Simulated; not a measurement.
Reactions of Li₂O (`[Li][O][Li]`).

Calculated with an electronic-structure code (gas phase, PBE0-D4/def2-TZVP geometries, no zero-point term in ΔE). CCSD(T)/CBS adds triple-zeta CCSD(T) − MP2 to the extrapolated MP2 energy (def2 sets, frozen cores). This one scheme is used for every species, atoms too. DFT in def2-TZVPP. B3LYP here is the variant with VWN-RPA as its local correlation; programs differ in this. Open shells (•) are unrestricted, without spin–orbit coupling. Spin–orbit coupling would lower the free atoms: a little for O. Elements past krypton have def2 core potentials. Bonds to I, Li are less sure, by a few kJ/mol each and by 10 to 20 or more in all where they break to atoms, as the def2 sets lack core-valence functions. One conformer a species, not always the lowest.

```tsv
reaction	CCSD(T)/CBS(def2) (kJ/mol)
`[Li][O][Li]` + `O=C/C=C\O` → `[Li-]1[O]C=CC=[O+]1` + `[Li][OH]`	-232
`[Li][O][Li]` → Li• + `[Li][O]`•	?
`[Li][O][Li]` + H₂O → `[Li][OH]` + `[Li][OH]`	-77
`[Li][O][Li]` + H₂S → `[Li][SH]` + `[Li][OH]`	?
`[Li][O][Li]` + CH₃SH → `[Li][S]C` + `[Li][OH]`	?
`[Li][O][Li]` + H₂ → `[LiH]` + `[Li][OH]`	52
`[Li][O][Li]` → 2 Li• + O•	732
`[Li][O][Li]` + HI → `[Li][I]` + `[Li][OH]`	-203
`[Li][O][Li]` + `C[Si](C)(C)O` → `[Li][O][Si](C)(C)C` + `[Li][OH]`	-116
```

Question: Fill in the missing values. (Best estimate.)

Answer: The calculation gave: `[Li][O][Li]` → Li• + `[Li][O]`•: +377.1 kJ/mol; `[Li][O][Li]` + H₂S → `[Li][SH]` + `[Li][OH]`: -103.6 kJ/mol; `[Li][O][Li]` + CH₃SH → `[Li][S]C` + `[Li][OH]`: -77.7 kJ/mol.

Largest T1 diagnostic: 0.021, for `[Li][O][Li]`.

Wall-clock times of runs on species here (2 to 15 atoms): PBE0-D4/def2-TZVPP single point (16 runs), 0.05 to 9 s each on 2 to 4 threads, plus one NVIDIA H100 GPU for one of the runs; PBE0-D4/def2-TZVP vibrational analysis (16 runs), 0.15 s to 3.9 min each on 2 to 4 threads, plus one NVIDIA H100 GPU for 2 of the runs. They ran on AMD EPYC 7R13 or Intel Xeon 6975P-C (where recorded). Some hosts and some GPUs were shared, so the times are rough. The program was a development build.
